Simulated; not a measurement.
Reaction (redistribution): `C[O][In]([F])[SH]` + `OBF` → `[F][In]([F])[SH]` + `COBO`

Isolated molecules relaxed with PBE0-D4/def2-TZVP; ΔE leaves out vibrations. CCSD(T)/CBS is the MP2 limit (def2-TZVPP, def2-QZVPP) plus CCSD(T) − MP2 in def2-TZVPP, frozen cores. This one scheme is used for every species. DFT in def2-TZVPP. B3LYP here is the variant with VWN-RPA as its local correlation; programs differ in this. def2 core potentials past Kr. For In outer-core shells are correlated without core-valence functions, which leaves a few kJ/mol of doubt a bond. One conformer a species, not always the lowest.

Is it downhill or uphill in electronic energy at CCSD(T)/CBS, and by how much? (Best estimate.)

The program gave: Downhill: ΔE = -16.1 kJ/mol.

What do these levels give: BLYP-D4, CAM-B3LYP-D4, B3LYP, BHLYP, CCSD/def2-SVP, MP2/def2-TZVPP? (An estimate is asked.)

The calculation gave: BLYP-D4 -20.4, CAM-B3LYP-D4 -22.4, B3LYP -22.1, BHLYP -23.0, CCSD/def2-SVP -20.4, MP2/def2-TZVPP -12.6 kJ/mol.

Largest T1 diagnostic among the species: 0.016.

At CCSD(T), def2-SVP lies −3.1 kJ/mol from the extrapolated value and def2-TZVPP +1.9 kJ/mol. Leaving LDA and LC-ωPBE aside and taking each functional with its dispersion term where it has one, the values, not all of them listed here, spread over 4.1 kJ/mol, from B97M-V to B2PLYP.

Wall times of runs on species here (5 to 9 atoms): BLYP-D4/def2-TZVPP single point (4 runs), 1.1 to 1.8 s each on 2 to 4 threads; CCSD(T)/def2-QZVPP single point, 80 s on 2 threads. They ran on Arm Neoverse V2 or Intel Xeon at 2.8 GHz (where recorded). Some hosts were shared, so the times are rough. The program was a development build.
